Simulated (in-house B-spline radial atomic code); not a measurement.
Inner levels of francium as electrons are removed. A shift is the extra binding of the orbital against the neutral atom ([Rn] 7s1). The density at the nucleus is averaged over the nuclear charge. Computed with an all-electron radial atomic-structure program (B-spline basis): Dirac-Hartree-Fock, jj configuration that fills j = l - 1/2 first, finite nuclei.

A number in brackets counts the electrons of a j subshell.

| ion | configuration | shift of 4d3/2 (eV) | shift of 4f7/2 (eV) | shift of 4d5/2 (eV) | radius of 4d3/2 (bohr) | radius of 4f7/2 (bohr) | radius of 4d5/2 (bohr) | Σ<r²> (bohr²) | change of density at nucleus (bohr⁻³) |
| --- | --- | --- | --- | --- | --- | --- | --- | --- | --- |
| Fr11+ | [Xe] 4f14 5d3/2(4) 5d5/2(4) | 168.58 | 168.08 | 167.86 | 0.38318 | 0.39711 | 0.39438 | 20.301 | -944.39 |
| Fr12+ | [Xe] 4f14 5d3/2(4) 5d5/2(3) | 195.17 | 194.42 | 194.06 | 0.38295 | 0.39641 | 0.39421 | 18.922 | -814.24 |
| Fr13+ | [Xe] 4f14 5d3/2(4) 5d5/2(2) | 222.47 | 221.47 | 220.95 | 0.3827 | 0.39565 | 0.39402 | 17.618 | -675.21 |
| Fr14+ | [Xe] 4f14 5d3/2(4) 5d5/2(1) | ? | ? | ? | ? | ? | ? | ? | ? |
| Fr15+ | [Xe] 4f14 5d3/2(4) | 279.15 | 277.61 | 276.73 | 0.38213 | 0.394 | 0.39356 | 15.209 | -371.29 |
| Fr16+ | [Xe] 4f14 5d3/2(3) | 308.39 | 307.29 | 306.44 | 0.3824 | 0.3932 | 0.3932 | 14.126 | -195.12 |
| Fr17+ | [Xe] 4f14 5d3/2(2) | 338.25 | 337.62 | 336.79 | 0.38215 | 0.39235 | 0.39281 | 13.093 | -10.19 |
| Fr18+ | [Xe] 4f14 5d3/2(1) | 368.71 | 368.58 | 367.77 | 0.38188 | 0.39145 | 0.39239 | 12.105 | 183.29 |
| Fr19+ | [Xe] 4f14 | 399.77 | 400.16 | 399.37 | 0.38159 | 0.39052 | 0.39195 | 11.158 | 385.21 |
| Fr20+ | [Kr] 4d10 4f14 5s2 5p1/2(2) 5p3/2(3) | 433.66 | 433.89 | 433.02 | 0.38111 | 0.3893 | 0.39136 | 10.354 | 645.9 |
| Fr21+ | [Kr] 4d10 4f14 5s2 5p1/2(2) 5p3/2(2) | ? | ? | ? | ? | ? | ? | ? | ? |
| Fr22+ | [Kr] 4d10 4f14 5s2 5p1/2(2) 5p3/2(1) | 502.92 | 502.83 | 501.78 | 0.38009 | 0.38681 | 0.39013 | 8.8211 | 1190.61 |
| Fr23+ | [Kr] 4d10 4f14 5s2 5p1/2(2) | 538.28 | 538.04 | 536.87 | 0.37954 | 0.38554 | 0.38948 | 8.0899 | 1474.63 |
| Fr24+ | [Kr] 4d10 4f14 5s2 5p1/2(1) | 575.64 | 575.69 | 574.49 | 0.37872 | 0.38417 | 0.38875 | 7.4588 | 1358.08 |
| Fr25+ | [Kr] 4d10 4f14 5s2 | 613.49 | 613.84 | 612.6 | 0.37788 | 0.38278 | 0.38799 | 6.8465 | 1231.56 |
| Fr26+ | [Kr] 4d10 4f14 5s1 | 652.71 | 653.05 | 651.68 | 0.3771 | 0.38125 | 0.38711 | 6.2776 | -2938.18 |
| Fr27+ | [Kr] 4d10 4f14 | ? | ? | ? | ? | ? | ? | ? | ? |
| Fr28+ | [Kr] 4d10 4f5/2(6) 4f7/2(7) | 748.19 | 748.32 | 744.18 | 0.37379 | 0.37498 | 0.38364 | 5.4645 | -6998.87 |
| Fr29+ | [Kr] 4d10 4f5/2(6) 4f7/2(6) | 804.96 | 805.02 | 798.08 | 0.37126 | 0.37041 | 0.38108 | 5.2174 | -6714.2 |
| Fr30+ | [Kr] 4d10 4f5/2(6) 4f7/2(5) | 862.69 | 862.82 | 852.9 | 0.36874 | 0.36599 | 0.37852 | 4.9812 | -6414.32 |
| Fr31+ | [Kr] 4d10 4f5/2(6) 4f7/2(4) | 921.36 | 921.71 | 908.63 | 0.36621 | 0.3617 | 0.37597 | 4.7553 | -6099.01 |
| Fr32+ | [Kr] 4d10 4f5/2(6) 4f7/2(3) | 980.94 | 981.66 | 965.25 | 0.3637 | 0.35756 | 0.37344 | 4.5389 | -5768.31 |

(1) Fill in the row of Fr14+.

(2) Fill in the row of Fr21+.

(3) Fill in the row of Fr27+.

## Answers

(1) shift of 4d3/2 (eV): 250.47; shift of 4f7/2 (eV): 249.21; shift of 4d5/2 (eV): 248.51; radius of 4d3/2 (bohr): 0.38243; radius of 4f7/2 (bohr): 0.39485; radius of 4d5/2 (bohr): 0.3938; Σ<r²> (bohr²): 16.383; change of density at nucleus (bohr⁻³): -527.65.

(2) shift of 4d3/2 (eV): 468.04; shift of 4f7/2 (eV): 468.11; shift of 4d5/2 (eV): 467.15; radius of 4d3/2 (bohr): 0.38061; radius of 4f7/2 (bohr): 0.38806; radius of 4d5/2 (bohr): 0.39075; Σ<r²> (bohr²): 9.5754; change of density at nucleus (bohr⁻³): 914.55.

(3) shift of 4d3/2 (eV): 692.37; shift of 4f7/2 (eV): 692.72; shift of 4d5/2 (eV): 691.21; radius of 4d3/2 (bohr): 0.37631; radius of 4f7/2 (bohr): 0.37972; radius of 4d5/2 (bohr): 0.38621; Σ<r²> (bohr²): 5.7234; change of density at nucleus (bohr⁻³): -7268.3.

Timing: 23 timed runs behind this needed 0.57 to 3.1 s of wall time each (median 1.1 s), on one thread (processor not recorded).
